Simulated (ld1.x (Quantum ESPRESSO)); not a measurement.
Scattering properties, TM potential for technetium (Tc)

* Element: technetium (Tc)
* Generator: ld1.x (Quantum ESPRESSO) 7.5
* Type: norm-conserving Troullier–Martins (Kleinman–Bylander form)
* Functional: Wu–Cohen
* Relativity: scalar-relativistic
* Frozen core: [Ar] 3d10
* Valence charge: 15
* Reference configuration: 4s2 4p6 4d5 5s2 5p0
* Partial waves: 4s (bound): rc 1.05 bohr; 4p (bound): rc 1.65 bohr; 4d (bound): rc 1.80 bohr
* Local potential: all-electron potential smoothed inside 1.30 bohr (lloc = -1)
* Core correction: a·sin(br)/r model core inside 1.24 bohr

Occupied shells without a wave of their own: 5s. They enter only through the test configuration that unscreens the potential, and ld1.x also counts them in the model core charge.

The phase is arctan(r·u′/u) with u = r·R(r), unwrapped; energies in Ry, scanned from -7 to 5 Ry. A pole is an energy at which the radial function vanishes at the test radius. The pseudo phase is shifted by a multiple of π to meet the all-electron one at the reference energy, and phase errors are pseudo minus all-electron; the curves can meet again beyond the range given. Levels narrower than the energy grid can be missing from the lists of poles.

```
channel  radius (bohr)  reference energy (Ry)  poles, all-electron  poles, pseudo  unbroken range about the reference energy with phases within 0.05 rad  phase error 1 Ry above the reference energy (rad)
      s           1.95                  -5.39                -5.04          -5.04                                                              below 0.1                                             -0.001
      p           1.95                  -3.33                -2.72          -2.72                                                              below 1.4                                             -0.001
      d           1.95                  -0.49                 1.01           1.01                                                        the whole range                                             -0.000
```

ld1.x takes every shell without a wave as core, so the model core holds the 5s electrons as well and exchange and correlation see them twice. This cancels in the reference configuration, but the file is broken for other ones, and its errors say nothing about a proper core correction.

Phases in the s channel:

```
E (Ry)  all-electron  pseudo
 -7.00         1.273   1.272
 -6.74         1.243   1.243
 -6.48         1.197   1.196
 -6.22         1.113   1.112
 -5.96         0.903   0.901
 -5.70        -0.013  -0.016
 -5.44        -1.230  -1.230
 -5.18        -1.507  -1.507
 -4.92        -1.609  -1.609
 -4.66        -1.663  -1.663
 -4.40        -1.698  -1.698
 -4.14        -1.724  -1.725
 -3.88        -1.745  -1.746
 -3.62        -1.764  -1.765
 -3.36        -1.781  -1.782
 -3.10        -1.797  -1.799
 -2.84        -1.814  -1.816
 -2.58        -1.831  -1.833
 -2.32        -1.848  -1.852
 -2.06        -1.867  -1.872
 -1.80        -1.888  -1.894
 -1.54        -1.911  -1.919
 -1.28        -1.938  -1.947
 -1.02        -1.968  -1.980
 -0.76        -2.003  -2.020
 -0.50        -2.046  -2.068
 -0.24        -2.097  -2.129
  0.02        -2.161  -2.207
  0.28        -2.243  -2.310
  0.54        -2.349  -2.450
  0.80        -2.489  -2.643
  1.06        -2.675  -2.902
  1.32        -2.915  -3.219
  1.58        -3.197  -3.542
  1.84        -3.485  -3.817
  2.10        -3.736  -4.025
  2.36        -3.935  -4.176
  2.62        -4.085  -4.288
  2.88        -4.198  -4.372
  3.14        -4.284  -4.438
  3.40        -4.351  -4.491
  3.66        -4.405  -4.535
  3.92        -4.449  -4.573
  4.18        -4.485  -4.607
  4.44        -4.515  -4.638
  4.70        -4.542  -4.667
  4.96        -4.564  -4.696
```

Cost: the run behind this took 1.8 s of wall time on one thread (processor not recorded).
